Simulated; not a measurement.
Born–Oppenheimer molecular dynamics of C2H5BFNO (11 atoms, charge 0, multiplicity 1). It starts at the highest image of a converged band. Of that band: The profile has 2 maxima (images 4, 7) with wells between them (image 5): this band takes more than one step, which may be the mechanism or a detour left from its start path. Neighbouring images differ by up to 1.9 eV, so the band resolves the path poorly. A vibrational analysis at the climbing image gives one clearly imaginary mode, 1204i cm⁻¹: a first-order saddle point.

The calculation used an electronic-structure code, RKS B3LYP-D4/def2-SVP.

```json
{
 "ensemble": "NVE (velocity Verlet)",
 "time step": "0.5 fs",
 "steps asked": "200",
 "starting velocities drawn for": "300 K",
 "seed": "12524"
}
```

First frame:

```xyz
11
Properties=species:S:1:pos:R:3
F -0.490 1.950 0.777
C 0.133 0.911 1.322
N -1.026 -0.806 0.484
B -0.323 -0.806 -0.693
C 0.982 0.129 -0.736
O 1.178 0.538 0.682
H -0.570 -0.005 1.650
H -1.955 -1.200 0.614
H -0.638 -1.422 -1.688
H 0.859 1.026 -1.365
H 1.916 -0.372 -1.024
```

Task: What does the run give?

Result: The run went to its last step.

```
steps done                                               : 200
time covered                                             : 100 fs
mean temperature over the second half                    : 746 K
spread of the potential energy over the second half      : 13.9 meV per atom
mean potential energy of the second half above the start : -47.4 meV per atom
```

The conserved energy stayed within 0.87 meV per atom of its start (net change -0.28 meV per atom), so the integration is sound. The system heated up, since it started high on the potential surface and ran downhill. A run of 0.1 ps of so small a system gives no equilibrium averages. The orbitals stay closed-shell, which can raise the energy where a bond breaks towards radicals; this wasn't checked here.

Task: What happens to the structure?

Result: The step under study would form N3–H7 and break C2–H7. These pairs go: N3–H7 1.49 → 0.99 Å, C2–H7 1.20 → 4.45 Å. In the last frame they stand as after the step (other bonds may differ from the relaxed reactants and products). It ends as one piece, C2H5BFNO. Pairs count as bonded within 1.25 times the sum of covalent radii (0.12 Å more for H–H). Another seed would give other details.

Task: How do temperature and energy run in time?

Result: 
```json
{"time (fs)": "0.0", "T (K)": "300", "potential energy less start (eV)": "0.000", "conserved less start (meV/atom)": "0.00"}
{"time (fs)": "8.0", "T (K)": "456", "potential energy less start (eV)": "-0.181", "conserved less start (meV/atom)": "0.06"}
{"time (fs)": "16.0", "T (K)": "552", "potential energy less start (eV)": "-0.291", "conserved less start (meV/atom)": "0.19"}
{"time (fs)": "24.0", "T (K)": "1117", "potential energy less start (eV)": "-0.956", "conserved less start (meV/atom)": "-0.59"}
{"time (fs)": "32.0", "T (K)": "1094", "potential energy less start (eV)": "-0.922", "conserved less start (meV/atom)": "0.12"}
{"time (fs)": "40.0", "T (K)": "1251", "potential energy less start (eV)": "-1.113", "conserved less start (meV/atom)": "-0.57"}
{"time (fs)": "48.0", "T (K)": "950", "potential energy less start (eV)": "-0.759", "conserved less start (meV/atom)": "-0.19"}
{"time (fs)": "56.0", "T (K)": "589", "potential energy less start (eV)": "-0.334", "conserved less start (meV/atom)": "0.24"}
{"time (fs)": "64.0", "T (K)": "777", "potential energy less start (eV)": "-0.557", "conserved less start (meV/atom)": "-0.11"}
{"time (fs)": "72.0", "T (K)": "940", "potential energy less start (eV)": "-0.750", "conserved less start (meV/atom)": "-0.48"}
{"time (fs)": "80.0", "T (K)": "703", "potential energy less start (eV)": "-0.467", "conserved less start (meV/atom)": "0.16"}
{"time (fs)": "88.0", "T (K)": "736", "potential energy less start (eV)": "-0.512", "conserved less start (meV/atom)": "-0.43"}
{"time (fs)": "96.0", "T (K)": "705", "potential energy less start (eV)": "-0.474", "conserved less start (meV/atom)": "-0.31"}
```

Time of the run: 16 min on 2 threads of Arm Neoverse N1 (shared host), peak memory 0.24 GiB.
